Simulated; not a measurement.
Reactions of C$_{5}$H$_{8}$O$_{2}$ (`C=CC(=O)OCC`).

Calculated with an electronic-structure code (gas phase, PBE0-D4/def2-TZVP geometries, no zero-point term in ΔE). CCSD(T)/CBS adds triple-zeta CCSD(T) − MP2 to the extrapolated MP2 energy (def2 sets, frozen cores). This one scheme is used for every species. DFT in def2-TZVPP. For Ge outer-core shells are correlated without core-valence functions, which leaves a few kJ/mol of doubt a bond. Scalar relativity is left out up to krypton. One conformer a species, not always the lowest.

| reaction | HF/CBS(def2) (kcal/mol) | MP2/CBS(def2) (kcal/mol) | B2PLYP (kcal/mol) | ωB97X-V (kcal/mol) |
| --- | --- | --- | --- | --- |
| `C=CC(=O)OCC` → `CC(=O)CC(C)=O` | -5.4 | -6.9 | -5.8 | -7.4 |
| `C=CC(=O)OCC` + `[NH2][GeH3]` → `C=C[NH][GeH3]` + `CCOC=O` | 8.1 | 8.1 | 7.3 | 7.6 |
| `C=CC(=O)OCC` + `[OH][GeH2][OH]` → `C[CH2][GeH]([OH])[OH]` + `C=CC(=O)O` | -12.5 | -17.5 | -14.5 | -13.9 |
| `C=CC(=O)OCC` + `BSB` → `BSBC` + methyl acrylate | -9.0 | -10.1 | -10.1 | -9.6 |
| `C=CC(=O)OCC` + `C[O][Ge]([OH])([O]C)[O]C` → `C[O][Ge]([O]C)([O]C)[O]C` + methyl acrylate | 14.2 | 17.5 | 15.7 | 15.2 |
| `C=CC(=O)OCC` + `OBS` → `C=CSBO` + `CCOC=O` | 12.6 | 9.2 | 9.9 | 10.6 |
| `C=CC(=O)OCC` + `CCCCO` → `C=CC(=O)OCCCC` + ethanol | 1.4 | 0.1 | 0.6 | 0.2 |
| `C=CC(=O)OCC` + `CCCCl` → `CCOC(=O)CCCCl` + ethylene | 2.1 | 1.7 | 2.7 | 1.3 |

Task: Give the CCSD(T)/CBS values in the same order. (An estimate is asked.)

Result: the program gave: -5.9, 8.6, -16.1, -9.6, 16.3, 10.1, 0.2, 1.3 kcal/mol.

Largest T1 diagnostic: 0.015, for `C=CC(=O)O`.

Wall-clock times of runs on species here (6 to 21 atoms): PBE0-D4/def2-TZVPP single point (21 runs), 0.5 to 6 s each on 2 to 8 threads, plus one NVIDIA H100 GPU for 6 of the runs; PBE0-D4/def2-TZVP vibrational analysis (13 runs), 12 s to 3.7 min each on 2 to 8 threads. They ran on various AMD EPYC, Arm Neoverse and Intel Xeon processors (where recorded). Some hosts and some GPUs were shared, so the times are rough. The program was a development build.
